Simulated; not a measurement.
Reactions of C$_{2}$H$_{5}$FOSi, SMILES `C=C[SiH](O)F`.

Program: an electronic-structure code. Geometries: PBE0-D4/def2-TZVP. ΔE: electronic, gas phase. CCSD(T)/CBS is the MP2 limit (def2-TZVPP, def2-QZVPP) plus CCSD(T) − MP2 in def2-TZVPP, frozen cores. This one scheme is used for every species, atoms too. For atomizations the MP2-based limit and the directly extrapolated one differ by several kJ/mol either way, and by 10 to 25 for some Ge, Se and Sn compounds, so smaller differences from it don't rank the levels. Functionals use def2-TZVPP. No spin–orbit coupling; open shells (•) take unrestricted orbitals. Spin–orbit coupling would lower the free atoms: a little for C, F, O, Si. For Br outer-core shells are correlated without core-valence functions, so the limit isn't a true one: a few kJ/mol of doubt a bond, and 10 to 20 or more in all where bonds break to atoms. Scalar relativity is left out up to krypton. Each species was taken in one conformer, which may not be the lowest.

```
                                                   reaction  B2PLYP (eV)  HF/CBS(def2) (eV)  PBE-D4 (eV)  ωB97M-V (eV)  CCSD(T)/CBS(def2) (eV)
                             `C=C[SiH](O)F` → `C=CO[SiH2]F`         0.74               0.68         0.71          0.77                    0.82
`C=C[SiH](O)F` + `BOB[SiH3]` → `BO[SiH](F)C=C` + `OB[SiH3]`        -0.31              -0.24        -0.35         -0.31                   -0.29
                            `C=C[SiH](O)F` → `F[SiH2]C1CO1`         2.64               2.82         2.34          2.57                    2.67
                       `C=C[SiH](O)F` → ethylene + `O[Si]F`         1.39               1.48         1.39          1.38                    1.51
  `C=C[SiH](O)F` + `O[SiH2]O` → `C=C[SiH](O)O[SiH2]O` + H–F         0.34               0.37         0.28          0.27                    0.23
                           `C=C[SiH](O)F` → `C=C(F)[SiH2]O`         2.43               2.53         2.22          2.39                    2.50
               `C=C[SiH](O)F` → 2 C• + F• + 5 H• + O• + Si•        41.96              31.48        42.97         42.45                   42.49
  `C=C[SiH](O)F` + `O[SiH2]S` → `C=C[SiH](O)S[SiH2]O` + H–F         0.92               1.23         0.64          0.81                    0.76
          `C=C[SiH](O)F` + CH₃OH → `CO[SiH](O)F` + ethylene        -1.21              -1.35        -1.05         -1.18                   -1.18
               `C=C[SiH](O)F` + HBr → `C=C[SiH](F)Br` + H₂O         0.15               0.22         0.03          0.12                    0.07
```

Largest T1 diagnostic: 0.015, for `O[Si]F`.

Wall times of runs on species here (2 to 15 atoms): PBE-D4/def2-TZVPP single point (19 runs), 0.2 to 8 s each on 2 to 4 threads, plus one NVIDIA H100 GPU for 2 of the runs; CCSD(T)/def2-QZVPP single point (6 runs), 0.75 to 87 s each on 2 threads, plus one NVIDIA H100 GPU for 2 of the runs; MP2/def2-QZVPP single point (13 runs), 4.9 to 28 s each on 2 to 4 threads, plus one NVIDIA H100 GPU for 3 of the runs; PBE0-D4/def2-TZVP vibrational analysis (13 runs), 0.8 s to 2.1 min each on 2 to 4 threads, plus one NVIDIA H100 GPU for one of the runs. They ran on various AMD EPYC, Arm Neoverse and Intel Xeon processors (where recorded). Some hosts and some GPUs were shared, and the program was a development build.
